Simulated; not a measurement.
Mulliken charges of `CC(=N)[SeH]` from B3LYP/def2-TZVPP (PBE0-D4/def2-TZVP geometry).

```csv
atom,x (Å),y (Å),z (Å),charge (e)
C1,0.413,0.791,-0.548,-0.224
C2,0.046,-0.543,0.011,0.003
N3,0.536,-1.607,-0.448,-0.226
Se4,-1.222,-0.535,1.478,-0.042
H5,0.858,1.421,0.226,0.103
H6,-0.473,1.306,-0.926,0.103
H7,1.127,0.650,-1.359,0.104
H8,0.204,-2.449,0.020,0.143
H9,-1.400,0.921,1.527,0.037
```

Question: By hand: the dipole of these point charges (1 e Å = 4.8032 D).

Answer: Σ q r = (-0.028, 0.239, 0.008) e Å, of length 0.241 e Å = 1.16 D.

Question: How does the dipole of the full density compare? (Estimate.)

Answer: the program gave: (-0.127, 0.304, 0.115) e Å, 1.68 D; the point charges give 0.69 times that, at 23° from its direction.

Point charges leave out the atoms' own dipoles, such as those of lone pairs, and Mulliken's split depends on the basis, so the two needn't agree.

B3LYP here is the variant with VWN-RPA as its local correlation; programs differ in this.

Wall times of runs on this molecule (9 atoms): PBE0-D4/def2-TZVPP single point, 2.2 s; PBE0-D4/def2-TZVP relaxation, 16 s; PBE0-D4/def2-TZVP vibrational analysis, 84 s. They ran on 4 threads of Arm Neoverse V2. The hosts were shared with other jobs. The program was a development build.
